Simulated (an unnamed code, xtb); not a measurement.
CH2FOSe: 4 structures ranked

4 gas-phase structures of CH2FOSe, found in a search over its isomers (lower ones may exist). Each was relaxed with GFN2-xTB; where two conformers were screened, the lower at r2SCAN-D4/def2-SVP is listed:

A. a doublet given by its coordinates
B. `FCO[Se]`, a doublet
C. `O[CH][Se]F`, a doublet
D. `O[C@H](F)[Se]`, a doublet

A (Å):

```yaml
atoms:
  - { symbol: C, position_ang: [-0.8259, 0.4701, -0.2238] }
  - { symbol: F, position_ang: [-1.2348, -0.2089, -1.3249] }
  - { symbol: O, position_ang: [1.7915, -0.1877, 0.5614] }
  - { symbol: Se, position_ang: [1.1271, 0.8963, -0.4211] }
  - { symbol: H, position_ang: [-0.9289, -0.1785, 0.6501] }
  - { symbol: H, position_ang: [-1.4216, 1.3819, -0.1462] }
```

Close contacts (Å): C1–F2 1.36, C1–Se4 2.01, O3–Se4 1.61, C1–H5 1.09, C1–H6 1.09.

Problem. Make a reasoned guess at their ranking by r2SCAN-D4/def2-SVP single-point energy.

Solution. Calculated order at r2SCAN-D4/def2-SVP: D (0.0), B (49.6), A (103.2), C (123.4) kJ/mol.

Energies above the lowest of each column, in kJ/mol; the last columns are at PBE-D3(BJ)/def2-SVP geometries and were run for some of them only (a dash: not run or not comparable):

| structure | GFN2-xTB | HF/STO-3G | r2SCAN-D4/def2-SVP | PBE-D3(BJ)/def2-SVP | CCSD(T)/def2-SVP + ΔMP2/def2-TZVPP |
| --- | --- | --- | --- | --- | --- |
| D | 0.0 | 0.0 | 0.0 | 0.0 | 0.0 |
| B | 9.2 | 19.5 | 49.6 | 43.1 | 41.0 |
| A | 84.6 | 92.8 | 103.2 | – | – |
| C | 100.0 | 198.4 | 123.4 | – | – |

Every level run on D puts it lowest or level with the lowest. Some further structures that were screened fall inside this span and aren't listed. Flexible structures stand in one conformer each, not always the lowest. Frequencies (PBE-D3(BJ)/def2-SVP) were run for B, D alone. Open shells are spin-unrestricted, some with notable spin contamination. ΔMP2 is the change of the MP2 energy from the smaller to the larger basis.

Over these structures GFN2-xTB departs from r2SCAN-D4/def2-SVP by 11.3 kJ/mol on average once a common shift is removed. The r2SCAN-D4/def2-SVP energy: about 2.6 s on a shared host (unnamed code).
